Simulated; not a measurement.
Computed order of ionisation of tin. At each step one electron was removed from each of the four highest sub-shells of the ion before, moves of one valence electron (up to charge 6) and the configuration listed by NIST were tried, and the lowest configuration was kept. Calculated with a radial shooting solver on a logarithmic mesh with Libxc functionals: scalar-relativistic Kohn-Sham, r2SCAN, spin-polarised, spherical densities, finite nucleus; meta-GGA in the generalised Kohn-Sham scheme; Fermi nuclear charge, rms radius of each element as measured or else 0.836 A^(1/3) + 0.57 fm. Open shells are filled with parallel spins first.

Sn: lowest configuration found [Kr] 4d10 5s2 5p2; NIST configuration same; margin to the next tried (eV) 4.341; IE (eV) 7.511; NIST IE (eV) 7.344; kind exp.
Sn+: lowest configuration found [Kr] 4d10 5s2 5p1; NIST configuration same; margin to the next tried (eV) 5.461; IE (eV) 14.120; NIST IE (eV) 14.633; kind exp.
Sn2+: lowest configuration found [Kr] 4d10 5s2; NIST configuration same; margin to the next tried (eV) 7.085; IE (eV) 30.313; NIST IE (eV) 30.506; kind exp.
Sn3+: lowest configuration found [Kr] 4d10 5s1; NIST configuration same; margin to the next tried (eV) 9.473; IE (eV) 40.953; NIST IE (eV) 40.74; kind exp.
Sn4+: lowest configuration found [Kr] 4d10; NIST configuration same; margin to the next tried (eV) 23.194; IE (eV) 77.290; NIST IE (eV) 77.03; kind exp.
Sn5+: lowest configuration found [Kr] 4d9; NIST configuration same; margin to the next tried (eV) 27.925; IE (eV) 95.991; NIST IE (eV) 94; kind theory
Sn6+: lowest configuration found [Kr] 4d8; NIST configuration same; margin to the next tried (eV) 32.705; IE (eV) 115.50; NIST IE (eV) 113; kind theory
Sn7+: lowest configuration found [Kr] 4d7; NIST configuration same; margin to the next tried (eV) 69.309; IE (eV) 135.69; NIST IE (eV) 135; kind theory
Sn8+: lowest configuration found [Kr] 4d6; NIST configuration same; margin to the next tried (eV) 70.367; IE (eV) 156.42; NIST IE (eV) 156; kind theory
Sn9+: lowest configuration found [Kr] 4d5; NIST configuration same; margin to the next tried (eV) 71.502; IE (eV) 186.72; NIST IE (eV) 184; kind theory
Sn10+: lowest configuration found [Kr] 4d4; NIST configuration same; margin to the next tried (eV) 63.586; IE (eV) 209.88; NIST IE (eV) 208; kind theory
Sn11+: lowest configuration found [Kr] 4d3; NIST configuration same; margin to the next tried (eV) 65.848; IE (eV) 233.60; NIST IE (eV) 232; kind theory
Sn12+: lowest configuration found [Kr] 4d2; NIST configuration same; margin to the next tried (eV) 68.272; IE (eV) 257.83; NIST IE (eV) 258; kind theory
Sn13+: lowest configuration found [Kr] 4d1; NIST configuration same; margin to the next tried (eV) 70.901; IE (eV) 282.48; NIST IE (eV) 282; kind theory

Reference values: NIST Atomic Spectra Database (exp. = measured, semi-emp. = semi-empirical, theory = theoretical value adopted there). Open shells are spherical and high-spin; term and fine-structure splittings are not resolved. Spin-orbit splitting is averaged out at the scalar-relativistic level.

Time and hardware: 15 timed runs behind this took 0.25 to 8.4 s of wall time each (median 0.28 s), on one thread (processor not recorded).
